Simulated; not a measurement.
Reactions of `C=CC(=C)CC`.

Program: an electronic-structure code. Geometries: PBE0-D4/def2-TZVP. ΔE: electronic, gas phase. CCSD(T)/CBS is the MP2 limit (def2-TZVPP, def2-QZVPP) plus CCSD(T) − MP2 in def2-TZVPP, frozen cores. This one scheme is used for every species, atoms too. Open shells (•) are unrestricted, without spin–orbit coupling. Spin–orbit coupling would lower the free atoms: a little for C. Each species was taken in one conformer, which may not be the lowest.

**Question.** Order these by ΔE at CCSD(T)/CBS, lowest first. (Best estimate.)
A. `C=CC(=C)CC` → `C=CC(=C)C` + `[CH2]` (triplet)
B. `C=CC(=C)CC` + `NBN` → `CCNBN` + `C=CC=C`
C. `C=CC(=C)CC` → `CC1CC=CC1`
D. `C=CC(=C)CC` + H₂ → `C=CC(=C)C` + CH₄
E. `C=CC(=C)CC` → 6 C• + 10 H•
F. `C=CC(=C)CC` → `CCC#CCC`
G. `C=CC(=C)CC` + `C=CCC` → `C=CCCCC` + `C=CC=C`

**Answer.** D (-70.9 kJ/mol), C (-57.1 kJ/mol), G (+9.7 kJ/mol), B (+38.7 kJ/mol), F (+48.5 kJ/mol), A (+432.2 kJ/mol), E (+6699.5 kJ/mol).

Largest T1 diagnostic: 0.011, for `[CH2]` (triplet).

Wall times of runs on species here: PBE0-D4/def2-TZVP vibrational analysis (10 runs), 0.15 s to 3.6 min each. They ran on 2 to 4 threads of AMD EPYC 7R13 or Arm Neoverse V1 (where recorded), plus one NVIDIA H100 GPU for 3 of the runs. Some shared hosts and GPUs; development build.
